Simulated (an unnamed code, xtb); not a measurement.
One start relaxed at several levels (xtb for GFN2-xTB, else the unnamed code in def2-TZVP with def2 ECPs; the unnamed code runs restricted): HfOF2, start shape: T-shaped, trans F/F.

```xyz
4

Hf     0.0298    -0.4154     0.3813
F      0.7764     1.1672     2.0472
F     -0.7168    -1.9980    -1.2845
O     -0.0894     1.2462    -1.1439
```
Charge 0, spin multiplicity 1.

The start has about C2v symmetry, which a relaxation tends to keep; saddle points are then followed down their imaginary modes, and whether a run stops on one can hang on numerical noise. Bonds are judged by distance (1.2 times the sum of covalent radii, 1.32 for bridging hydrogen, 1.5 where pieces are held stiffly; atoms across a flat four-ring of two O, N, S or halogen bridges, and doubly bridged s-block atoms, are not joined).

```json
[
 {"level": "GFN2-xTB", "first stationary point": "first-order saddle, 86i cm⁻¹", "lowering from it (kcal/mol)": "2.8", "final structure": "same bonds, pyramidal, angles summing to 323°", "point group": "Cs", "F–Hf bonds (Å)": "1.866", "Hf–O bonds (Å)": "1.763", "lowest mode (cm⁻¹)": "107", "rough cost (core-s, shared machine)": "-"},
 {"level": "PBE0-D3(BJ)", "first stationary point": "…", "lowering from it (kcal/mol)": "…", "final structure": "…", "point group": "Cs", "F–Hf bonds (Å)": "…", "Hf–O bonds (Å)": "…", "lowest mode (cm⁻¹)": "…", "rough cost (core-s, shared machine)": "100"}
]
```

Question: Estimate the withheld PBE0-D3(BJ) entries.

Answer: 
- PBE0-D3(BJ), first stationary point: first-order saddle, 84i cm⁻¹
- PBE0-D3(BJ), lowering from it (kcal/mol): 1.7
- PBE0-D3(BJ), final structure: same bonds, pyramidal, angles summing to 338°
- PBE0-D3(BJ), F–Hf bonds (Å): 1.928
- PBE0-D3(BJ), Hf–O bonds (Å): 1.754
- PBE0-D3(BJ), lowest mode (cm⁻¹): 106

Spin–orbit coupling is left out, which matters for heavy atoms.
